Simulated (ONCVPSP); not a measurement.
# PBE ONCV dataset for Ga, scalar-relativistic all-electron reference.

gallium (Ga), optimised norm-conserving Vanderbilt (ONCV), made with ONCVPSP 4.0.1 (PBE, scalar-relativistic). Core [Ar], reference 3d10 4s2 4p1. Waves: 4s: rc 1.45 bohr, ncon 5, nbas 8, qcut 4 1/bohr, 2 projectors, debl 1.5 Ha; 4p: rc 2.30 bohr, ncon 4, nbas 7, qcut 3.9 1/bohr, 2 projectors, debl 3.2 Ha; 3d: rc 1.25 bohr, ncon 4, nbas 8, qcut 10.2 1/bohr, 1 projector. Local part: polynomial inside 1.05 bohr (lpopt 1, dvloc0 1 Ha). Core correction: polynomial model core, fcfact 0.2.

All-electron outer shells of the reference configuration (PBE, scalar-relativistic, ld1.x):

| shell | level (eV) | outermost node (bohr) | outermost maximum (bohr) |
| --- | --- | --- | --- |
| 3s | -148.13 | 0.27 | 0.56 |
| 3p | -98.86 | 0.24 | 0.56 |
| 3d | -19.15 | – | 0.53 |
| 4s | -8.95 | 0.81 | 1.90 |
| 4p | -2.58 | 0.87 | 2.53 |

Problem. Is a potential produced?

Solution. No. ONCVPSP 4.0.1 stopped with "optimize: ERROR ps0norm > uunorm, code will stop": the continuity conditions at rc already need more norm inside rc than the all-electron wave has, so norm conservation cannot be met. It happened in the s channel.

Time and hardware: the ONCVPSP run behind this lasted 0.3 s of wall time on one thread (processor not recorded).
